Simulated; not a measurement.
Input (PBE-QIDH/def2-TZVPD):

Input:
```yaml
crystal:
  periodic: [false, false, false]
  atoms:
    - {symbol: Si, position_ang: [-0.00000000, -0.00000000, -1.12900654]}
    - {symbol: Si, position_ang: [0.00000000, 0.00000000, 0.95341659]}
    - {symbol: H, position_ang: [0.00000000, 0.00000000, 2.45825928]}
basis:
  gaussian:
    orbitals: def2-TZVPD
hamiltonian:
  xc: {name: PBE-QIDH}
total_charge: -1
magnetization: {spin_polarized: false}
correlation: {electrons: outside_noble_gas}
```

Output:

```
Functional definition: PBE-QIDH
integrals: 0.04 GiB planned
598 factors; integrals over basis functions are off by at most 1.2e-3 eV
mean field: 0.26 GiB planned
mean field evaluation 1: about -15755.6751 eV, gradient 8.0e0 eV
mean field evaluation 2: about -15755.6773 eV, gradient 8.0e0 eV
mean field evaluation 4: about -15756.0213 eV, gradient 2.6e0 eV
mean field evaluation 8: about -15756.0593 eV, gradient 7.6e-2 eV
mean field evaluation 16: about -15756.0593 eV, gradient 2.8e-6 eV
mean field -15756.05931879 eV, -579.0245001250 hartree, gradient 2.8e-6 eV, S^2 0.000000; 0 other end points of the search recorded, 0 dependent functions left out; unrestricted orbitals would lower it
10 core orbitals not correlated
reference -15756.05932865 eV, -579.0245004872 hartree; 5, 5 occupied and 80, 80 virtual orbitals, 598 factors
second order -7.80585710 eV of doubles, -0.00000000 eV of singles
Total energy: -15758.66128102 eV, -579.1201204731 hartree
```

It need not be the lowest isomer of its formula. Whether it binds its extra electron was not tested at this geometry.
